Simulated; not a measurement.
Values are calculated unless marked as measured or tabulated.
Problem. Spin polarisation of the 7s1 shell in Lr2+. Start: [Rn] 5f14 7s(up 0.5, down 0.5); electrons of 7s are moved from spin down to spin up, other shells keep equal spins. Code: a radial shooting solver on a logarithmic mesh with Libxc functionals. Model: scalar-relativistic Kohn-Sham, r2SCAN, spin-polarised, spherical densities, finite nucleus; meta-GGA in the generalised Kohn-Sham scheme; Fermi nuclear charge, rms radius of each element as measured or else 0.836 A^(1/3) + 0.57 fm. Estimate the energy gained and the exchange splitting at a moment of 1 Bohr magnetons.

Solution. At moment 1 the spin-polarisation energy is -0.492 eV and the 7s exchange splitting 1.982 eV, that is 1.982 eV per Bohr magneton; E = -I m^2/4 would give I = 1.968 eV.

Of two timed runs behind this, the shorter took 0.33 s of wall time and the longer 0.36 s, on one thread (processor not recorded).
